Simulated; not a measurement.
Species: Ga5+. Configuration: [Ne] 3s2 3p5 3d9 (not the ground configuration).

Method: non-relativistic Kohn-Sham, PBE, spin-polarised, spherical densities, point nucleus; open shells are filled with parallel spins first; computed with a radial shooting solver on a logarithmic mesh with Libxc functionals.

Energy parts (hartree):
total: -1913.95596
kinetic: 1912.80386
electron-nucleus: -4499.75929
Hartree: 744.99438
exchange-correlation: -71.99492

Orbitals (lengths in bohr, moments of r in powers of bohr; <r^-3> diverges for s and p1/2; r(max) is where P^2 peaks; r(90%) holds 90 % of the orbital's charge):
orbital  occ.  eigenvalue (hartree)      <r>  r(90%)  <r^-3>   r(max)
1s up       1             -374.3067  0.04943  0.0880       -  0.03261
1s down     1             -374.2828  0.04942  0.0880       -  0.03261
2s up       1             -48.60659   0.2215   0.342       -   0.1857
2s down     1             -48.55933   0.2214   0.342       -   0.1857
2p up       3             -43.45980   0.1921   0.313   845.3   0.1478
2p down     3             -43.41114   0.1920   0.313   845.6   0.1478
3s up       1              -8.44126   0.6498   0.967       -   0.5695
3s down     1              -8.32623   0.6517   0.971       -   0.5701
3p up       3              -6.75044   0.6632    1.01   116.9   0.5648
3p down     2              -6.63710   0.6658    1.02   115.9   0.5656
3d up       5              -3.81411   0.7022    1.16   13.84   0.5155
3d down     4              -3.71033   0.7092    1.17   13.69   0.5169

The highest occupied level is 3d down at -100.96 eV. The spin density at the nucleus is -0.2965 e/bohr^3 (1s -0.7382, 2s -0.5468, 3s 0.9885), a Fermi contact field of -15.5 T. Spin moment in Bohr magnetons: 2. The density falls to 0.001 e/bohr^3 at r = 2.23 bohr.

Timing: the run behind this took 0.15 s on one thread (processor not recorded).
